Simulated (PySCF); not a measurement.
Cartesian coordinates in Å; atom numbers follow the order of the lines, from 1:
```xyz
31

Ti   -0.266   -0.086   -0.029
O    -0.069   -0.628    1.998
C     0.956   -0.131    2.880
C     0.513   -0.577    4.260
C    -0.201   -1.890    3.959
C    -0.932   -1.567    2.671
H     1.024    0.955    2.746
H     1.916   -0.576    2.577
H     1.359   -0.683    4.952
H    -0.191    0.153    4.692
H     0.530   -2.697    3.795
H    -0.887   -2.211    4.755
H    -1.091   -2.421    2.002
H    -1.903   -1.078    2.843
O    -0.297    0.489   -2.073
C     0.595   -0.113   -3.037
C     0.393    0.692   -4.308
C     0.000    2.063   -3.770
C    -0.886    1.694   -2.598
H     0.345   -1.177   -3.119
H     1.619   -0.028   -2.643
H     1.296    0.706   -4.933
H    -0.427    0.268   -4.910
H     0.888    2.612   -3.419
H    -0.522    2.693   -4.505
H    -0.925    2.426   -1.785
H    -1.916    1.461   -2.917
F     1.328    0.650    0.352
F    -1.800   -0.979    0.217
F    -1.108    1.491    0.126
F     0.497   -1.522   -0.785
```

Geometry: PBE0-D3(BJ)/def2-SVP; GIAO shifts from PySCF 2.14.0 with density-fitted response routines, gas phase, non-relativistic, averaged over equivalent atoms.

At PBE/pcSseg-1 (pcSseg-2 on Ti) (391 basis functions):
```
                         atoms  δ (ppm)
                           Ti1   -921.5
                        O2/O15    131.8
                 C3/C6/C16/C19     76.9
                 C4/C5/C17/C18     29.6
 H7/H8/H13/H14/H20/H21/H26/H27     4.56
H9/H10/H11/H12/H22/H23/H24/H25     1.87
               F28/F29/F30/F31    253.0
```

References, each an isolated molecule treated in the same way: ⁴⁹Ti (σref -987.14) vs TiCl4; ¹⁷O (σref 334.63) vs H2O; ¹³C (σref 180.03), ¹H (σref 31.20) vs TMS; ¹⁹F (σref 144.73) against CFCl3.

Task: What do these become at B3LYP/pcSseg-1 (pcSseg-2 on Ti)?

Result: 
```csv
atoms,δ at B3LYP/pcSseg-1 (pcSseg-2 on Ti),change
Ti1,-1068.0,-146.5
O2/O15,119.8,-12.0
C3/C6/C16/C19,75.9,-1.0
C4/C5/C17/C18,29.0,-0.6
H7/H8/H13/H14/H20/H21/H26/H27,4.47,-0.09
H9/H10/H11/H12/H22/H23/H24/H25,1.81,-0.06
F28/F29/F30/F31,255.4,+2.4
```

Referencing at the same level of theory: TiCl4 for ⁴⁹Ti (σref -1001.30); H2O for ¹⁷O (σref 334.04); ¹³C (σref 179.24), ¹H (σref 31.38) against TMS; CFCl3 for ¹⁹F (σref 171.94).

The largest change is at Ti1 (Ti bonded to 4 F, 2 O). Cost: 391 basis functions.

The averaged H atoms aren't alike in the static structure (σ from 26 to 27 ppm); the average presumes fast exchange among these sites. Unscaled 19F shifts against computed CFCl3 carry errors that often reach 10 to 50 ppm. Experimental scales use liquid or dissolved standards, which lie at an offset from isolated H2O (liquid H2O: subtract about 36 ppm).

Wall-clock times with 31 atoms in the input: B3LYP/pcSseg-1 Ti:pcSseg-2 NMR shielding, 95 s; PBE/pcSseg-1 Ti:pcSseg-2 NMR shielding, 1.7 min. They ran on 2 threads of Intel Xeon 6975P-C. Each time covers all that its run computed. The hosts were shared with other jobs.
